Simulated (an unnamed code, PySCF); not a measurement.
C4H2ClF, SMILES C(=C(/F)Cl)/C#C. Atoms are numbered in the order given.

```xyz
8

C     -0.0479    -3.1564     0.0000
C     -0.3545    -1.9816     0.0000
C     -0.7475    -0.6184     0.0000
C      0.1297     0.4004     0.0000
F      1.4379     0.2200     0.0000
Cl    -0.3211     2.0625     0.0000
H      0.2304    -4.1932     0.0000
H     -1.8112    -0.3687     0.0000
```
Charge 0, spin multiplicity 1.

The structure is a stationary point at B3LYP-D3(BJ)/def2-SVP. The structure was generated by enumeration; whether it is a known compound was not checked.

Two levels are set side by side: PBE-D3(BJ)/def2-SVP (unnamed code) and B3LYP-D3(BJ)/def2-SVP (unnamed code). Each level has its own optimised geometry; the coordinates shown are those of the second. Frequencies come from the Hessian of PySCF at each geometry. Differences are taken from unrounded values.

```
quantity                            B3LYP-D3(BJ)  PBE-D3(BJ)  PBE-D3(BJ) minus B3LYP-D3(BJ)
----------------------------------  ------------  ----------  -----------------------------
mean bond length (Å)                       1.312       1.319                          0.006
bond C1–C2 (Å)                             1.214       1.227                          0.012
bond C2–C3 (Å)                             1.419       1.416                         -0.003
bond C3–C4 (Å)                             1.344       1.357                          0.013
bond C4–F5 (Å)                             1.321       1.327                          0.006
bond C4–Cl6 (Å)                            1.722       1.723                          0.001
bond C1–H7 (Å)                             1.074       1.081                          0.007
bond C3–H8 (Å)                             1.093       1.101                          0.009
highest harmonic wavenumber (cm⁻¹)          3471        3408                            -63
mean harmonic wavenumber (cm⁻¹)             1092        1058                            -34
zero-point energy (kcal/mol)               28.09       27.21                          -0.88
```

Exact exchange shortens and stiffens bonds; PBE has none. Differences between two approximate levels are no errors against the true value.
